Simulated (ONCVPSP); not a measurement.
# U, ONCV: configuration errors across variants

ONCVPSP 4.0.1 input, shortened (lines: element, Z, core and valence counts, functional; n l f; lmax; l rc ep ncon nbas qcut; lloc lpopt rc5 dvloc0; l nproj debl; icmod fcfact rcfact), PBE, scalar-relativistic:

```
  U 92.00   13    5        4      upf
    1    0    2.00
    2    0    2.00
    2    1    6.00
    3    0    2.00
    3    1    6.00
    3    2   10.00
    4    0    2.00
    4    1    6.00
    4    2   10.00
    4    3   14.00
    5    0    2.00
    5    1    6.00
    5    2   10.00
    5    3    3.00
    6    0    2.00
    6    1    6.00
    6    2    1.00
    7    0    1.50
    3
    0    2.25    0.00    4    8    6.00
    1    2.45    0.00    4    7    6.00
    2    3.80    0.00    5   10    4.00
    3    1.20    0.00    4    9    8.70
    4    3    0.80    0.00
    0    3    3.80
    1    2    3.40
    2    2    1.90
    3    2    2.70
    1    0.75    0.00
```

All-electron excitation energies from the reference (eV): (1) 5f3 6s2 6p6 6d1 7s2 -2.721; (2) 5f3 6s2 6p6 6d1 7s1 3.986; (3) 5f3 6s2 6p6 6d1 7s0 16.034; (4) 5f4 6s2 6p6 6d0 7s1 3.378.

A true bound ghost makes a file unfit for plane-wave use even where its test errors are small: the radial tests pick states by their node count and pass the ghost by.

Errors AE − PS in meV (a dash: test not solved or not reliable):

| change | (1) | (2) | (3) | (4) | bound ghosts | GHOST(+) flags above zero |
| --- | --- | --- | --- | --- | --- | --- |
| base | +1.6 | -2.2 | -9.0 | -96 | s, p, d | s, f |
| f: qcut 5.5 | +1.6 | -2.2 | -9.1 | -89 | s, p, d | s, f |
| f: qcut 8.5 | +1.6 | -2.2 | -9.0 | -96 | s, p, d | s, f |
| f: qcut 10 | +1.6 | -2.2 | -9.0 | -102 | s, p, d | s, f |
| f: qcut 11.1 | +1.6 | -2.2 | -9.0 | -102 | s, p, d | s |
| f: qcut 12.5 | +1.6 | -2.2 | -9.0 | -103 | s, p, d | s |

Task: Give the same row for: f: qcut 7.3.

Result: +1.6, -2.2, -9.1, -93; bound ghosts: s, p, d; GHOST(+) flags above zero: s, f.

Cost: 7 timed runs behind this took 8.1 to 11 s of wall time each (median 9.5 s), on one thread (processor not recorded).
